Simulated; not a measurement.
Values are calculated unless marked as measured or tabulated.
Lr3+, configuration [Xe] 4f14 5d10 5f14 6p6 6d2 (not the ground configuration). Code: a radial shooting solver on a logarithmic mesh with Libxc functionals. Model: Dirac Kohn-Sham, revPBE, spin-unpolarised, spherical densities, finite nucleus; open shells fill j = l - 1/2 first; Fermi nuclear charge, rms radius 5.95 fm (estimated from 0.836 A^(1/3) + 0.57 fm).

Radial electron density D(r) = 4 pi r^2 rho(r):

| r (bohr) | D(r) (e/bohr) |
|---|---|
| 0.0004888 | 18.24 |
| 0.0005691 | 22.13 |
| 0.0006625 | 26.73 |
| 0.0007712 | 32.15 |
| 0.0008979 | 38.47 |
| 0.001045 | 45.81 |
| 0.001217 | 54.22 |
| 0.001417 | 63.77 |
| 0.001649 | 74.46 |
| 0.00192 | 86.21 |
| 0.002235 | 98.87 |
| 0.002602 | 112.2 |
| 0.003029 | 125.7 |
| 0.003526 | 138.8 |
| 0.004105 | 150.8 |
| 0.004779 | 160.9 |
| 0.005564 | 168.2 |
| 0.006477 | 172.1 |
| 0.00754 | 172.0 |
| 0.008778 | 168.3 |
| 0.01022 | 161.9 |
| 0.0119 | 154.7 |
| 0.01385 | 149.3 |
| 0.01612 | 148.4 |
| 0.01877 | 154.0 |
| 0.02185 | 166.2 |
| 0.02544 | 182.3 |
| 0.02961 | 197.2 |
| 0.03448 | 204.6 |
| 0.04014 | 201.0 |
| 0.04672 | 187.9 |
| 0.05439 | 173.3 |
| 0.06383 | 167.8 |
| 0.07431 | 177.4 |
| 0.08651 | 194.9 |
| 0.1007 | 204.4 |
| 0.1172 | 193.1 |
| 0.1365 | 165.1 |
| 0.1589 | 140.4 |
| 0.185 | 136.5 |
| 0.2153 | 149.0 |
| 0.2507 | 154.5 |
| 0.2919 | 135.7 |
| 0.3398 | 99.98 |
| 0.3955 | 69.65 |
| 0.4605 | 57.63 |
| 0.5361 | 57.62 |
| 0.6241 | 56.28 |
| 0.7265 | 48.10 |
| 0.8458 | 36.54 |
| 0.9846 | 26.42 |
| 1.146 | 19.18 |
| 1.334 | 13.87 |
| 1.553 | 9.517 |
| 1.808 | 5.928 |
| 2.105 | 3.286 |
| 2.451 | 1.621 |
| 2.853 | 0.7191 |
| 3.322 | 0.2872 |
| 3.867 | 0.1004 |
| 4.502 | 0.02891 |
| 5.241 | 0.006340 |
| 6.101 | 0.0009875 |
| 7.103 | 0.0001027 |

D(r) has 5 maxima, at r = 0.00696, 0.0356, 0.101, 0.243, 0.562 bohr, and minima at 0.0154, 0.0623, 0.175, 0.487 bohr, inside which lie 2.16, 10.72, 30.26, 63.25 electrons.

The calculation behind this took 0.28 s (wall time) on one thread of Arm Neoverse N1. The host was shared with other jobs.
